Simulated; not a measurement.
Values are calculated unless marked as measured or tabulated.
Species: Cf. Configuration: [Rn] 5f10 7s2. Code: a radial shooting solver on a logarithmic mesh with Libxc functionals. Model: non-relativistic Kohn-Sham, PBE, spin-polarised, spherical densities, point nucleus; open shells are filled with parallel spins first (spin-orbit coupling, left out, can overturn this in heavy ions); relativity is left out, which matters for an element this heavy.

X-ray form factor f0, the Fourier transform of the density (f0(0) = 98):

sin(theta)/lambda (1/angstrom),f0 (electrons)
0.05,96.229
0.1,92.345
0.15,87.872
0.2,83.123
0.25,78.277
0.3,73.596
0.4,65.306
0.5,58.474
0.6,52.755
0.8,43.768
1,37.257
1.25,31.143
1.5,26.082
2,18.408

Cost: the run behind this needed 0.28 s of wall time on one thread (processor not recorded).
